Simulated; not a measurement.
BH6P (SMILES B.P) moved off its minimum; all values from the program, cores frozen in correlated methods.
(charge 0, multiplicity 1)
```xyz
8

B      0.50001     0.97326     0.74724
H      1.49103     0.75223     0.87542
H      0.32340     2.03752    -0.06073
H     -0.25373     1.13694     1.65666
P     -0.09125    -0.43960    -0.16398
H      0.46424    -0.63079    -1.56874
H     -1.50554    -0.38852    -0.63515
H     -0.16805    -1.56733     0.35861
```

Problem. Give the forces (eV/Å), the total energy and the dipole at CCSD(T)/cc-pV(T+d)Z.

Solution. 
```json
[
 {"atom": "B1", "Fx": "-5.402", "Fy": "4.813", "Fz": "-1.267"},
 {"atom": "H2", "Fx": "6.329", "Fy": "-1.046", "Fz": "1.373"},
 {"atom": "H3", "Fx": "0.300", "Fy": "-1.814", "Fz": "0.964"},
 {"atom": "H4", "Fx": "0.083", "Fy": "-0.225", "Fz": "0.494"},
 {"atom": "P5", "Fx": "-2.474", "Fy": "3.241", "Fz": "-6.274"},
 {"atom": "H6", "Fx": "-0.418", "Fy": "-0.140", "Fz": "2.055"},
 {"atom": "H7", "Fx": "1.396", "Fy": "0.032", "Fz": "0.609"},
 {"atom": "H8", "Fx": "0.186", "Fy": "-4.861", "Fz": "2.047"}
]
```
Energy -369.2132 hartree, dipole 3.93 D.
